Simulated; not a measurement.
Values are calculated unless marked as measured or tabulated.
All-electron atom: Sg+ in [Rn] 5f14 6d3 7s2 (the NIST ground configuration). Code: a radial shooting solver on a logarithmic mesh with Libxc functionals. Model: Dirac Kohn-Sham, Wu-Cohen GGA, spin-unpolarised, spherical densities, point nucleus; open shells are shared between the two j in proportion to 2j + 1.

Unscreened Slater integrals over Kohn-Sham orbitals (eV). Large and small components are both included. Empty in this configuration: 7p1/2.

\begin{tabular}{lr}
integral & value \\ \hline
F0(6d5/2,6d5/2) & 11.088 \\
F2(6d5/2,6d5/2) & 5.7894 \\
F4(6d5/2,6d5/2) & 3.8172 \\
F0(6d5/2,6d3/2) & 11.465 \\
F2(6d5/2,6d3/2) & 5.9734 \\
G2(6d5/2,6d3/2) & 5.9487 \\
G4(6d5/2,6d3/2) & 3.9284 \\
F0(6d5/2,7s1/2) & 9.6525 \\
G2(6d5/2,7s1/2) & 3.9171 \\
F0(6d5/2,5f7/2) & 14.097 \\
F2(6d5/2,5f7/2) & 3.9126 \\
F4(6d5/2,5f7/2) & 1.9119 \\
G1(6d5/2,5f7/2) & 1.5641 \\
G3(6d5/2,5f7/2) & 1.2921 \\
G5(6d5/2,5f7/2) & 1.0081 \\
F0(6d5/2,7p1/2) & 8.3884 \\
G3(6d5/2,7p1/2) & 2.1946 \\
F0(6d3/2,6d3/2) & 11.888 \\
F2(6d3/2,6d3/2) & 6.2240 \\
F0(6d3/2,7s1/2) & 9.8650 \\
G2(6d3/2,7s1/2) & 3.6011 \\
F0(6d3/2,5f7/2) & 14.987 \\
F2(6d3/2,5f7/2) & 4.4748 \\
G3(6d3/2,5f7/2) & 1.6012 \\
G5(6d3/2,5f7/2) & 1.2389 \\
F0(6d3/2,7p1/2) & 8.5187 \\
G1(6d3/2,7p1/2) & 2.7794 \\
F0(7s1/2,7s1/2) & 8.8390 \\
F0(7s1/2,5f7/2) & 11.232 \\
G3(7s1/2,5f7/2) & 0.52781 \\
F0(7s1/2,7p1/2) & 7.9001 \\
G1(7s1/2,7p1/2) & 5.1691 \\
F0(5f7/2,5f7/2) & 28.147 \\
F2(5f7/2,5f7/2) & 14.138 \\
F4(5f7/2,5f7/2) & 9.3243 \\
F6(5f7/2,5f7/2) & 6.8865 \\
F0(5f7/2,7p1/2) & 9.3497 \\
G4(5f7/2,7p1/2) & 0.32437 \\
F0(7p1/2,7p1/2) & 7.2467 \\
\end{tabular}

Run time: the run behind this took 0.25 s (wall time) on one thread (processor not recorded).
